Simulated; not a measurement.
Reactions of GeH₆O₃Si (`[OH][GeH2][SiH](O)O`).

Isolated molecules relaxed with PBE0-D4/def2-TZVP; ΔE leaves out vibrations. CBS: MP2 limit from def2 TZ/QZ plus the TZ coupled-cluster correction, frozen cores. This one scheme is used for every species. def2 core potentials past Kr. For Br, Ge, I, Mo outer-core shells are correlated without core-valence functions, which leaves a few kJ/mol of doubt a bond. Scalar relativity is left out up to krypton. One conformer a species, not always the lowest.

| reaction | HF/CBS(def2) (kJ/mol) | CCSD(T)/CBS(def2) (kJ/mol) |
| --- | --- | --- |
| `[OH][GeH2][SiH](O)O` + `[F][Mo](=[S])(=[S])[Cl]` → `[OH][GeH2][SiH](O)Cl` + `[OH][Mo]([F])(=[S])=[S]` | 34 | 36 |
| `[OH][GeH2][SiH](O)O` + `BC=C` → `[BH2][GeH2][OH]` + `C=C[SiH](O)O` | 28 | 34 |
| `[OH][GeH2][SiH](O)O` + `CBCC` → `C[SiH](O)[GeH2][OH]` + `CCBO` | -21 | -23 |
| `[OH][GeH2][SiH](O)O` + HBr → `[OH][GeH2][Br]` + `O[SiH2]O` | -115 | -83 |
| `[OH][GeH2][SiH](O)O` + `C#CO` → `O[SiH](O)O` + `C#[C][GeH2][OH]` | -254 | -235 |
| `[OH][GeH2][SiH](O)O` + `NC=O` → `N[C](=O)[GeH2][OH]` + `O[SiH2]O` | 18 | 20 |
| `[OH][GeH2][SiH](O)O` + HI → `[OH][GeH2][I]` + `O[SiH2]O` | -110 | -84 |
| `[OH][GeH2][SiH](O)O` + `C#C[SiH3]` → `[OH][GeH2][C]#C[SiH3]` + `O[SiH2]O` | -35 | -15 |
| `[OH][GeH2][SiH](O)O` + `C[SiH2][GeH2][F]` → `[OH][GeH2][GeH2][F]` + `C[SiH2][SiH](O)O` | 9 | 19 |
| `[OH][GeH2][SiH](O)O` + `[OH][AlH2]` → `O[SiH](O)[O][AlH2]` + `[OH][GeH3]` | -174 | -133 |

Largest T1 diagnostic: 0.025, for `[OH][Mo]([F])(=[S])=[S]`.

Wall-clock times of runs on species here (2 to 13 atoms): PBE0-D4/def2-TZVP relaxation (28 runs), 1.9 to 63 s each on 2 to 4 threads, plus one NVIDIA H100 GPU for 3 of the runs; PBE0-D4/def2-TZVP vibrational analysis (22 runs), 3.5 s to 4 min each on 2 to 4 threads. They ran on various AMD EPYC, Arm Neoverse and Intel Xeon processors (where recorded). Some hosts and some GPUs were shared, and the program was a development build.
